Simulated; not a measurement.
Removal energies from the thorium ion Th2+, [Rn] 5f1 6d1, by Delta-SCF beside the eigenvalue of the level emptied. Calculated with a radial shooting solver on a logarithmic mesh with Libxc functionals: scalar-relativistic Kohn-Sham, r2SCAN, spin-polarised, spherical densities, finite nucleus; meta-GGA in the generalised Kohn-Sham scheme; Fermi nuclear charge, rms radius of each element as measured or else 0.836 A^(1/3) + 0.57 fm. Open shells are filled with parallel spins first.

6d: final configuration [Rn] 5f1; Delta-SCF (eV) 17.454; -eigenvalue (eV) 13.914
5f: final configuration [Rn] 6d1; Delta-SCF (eV) 19.430; -eigenvalue (eV) 13.611
6p: final configuration [Hg] 5f1 6p5 6d1; Delta-SCF (eV) 38.841; -eigenvalue (eV) 33.982
6s: final configuration [Xe] 4f14 5d10 5f1 6s1 6p6 6d1; Delta-SCF (eV) 61.810; -eigenvalue (eV) 56.367

Run times: 5 timed runs behind this needed 0.22 to 0.25 s of wall time each (median 0.24 s), on one thread (processor not recorded).
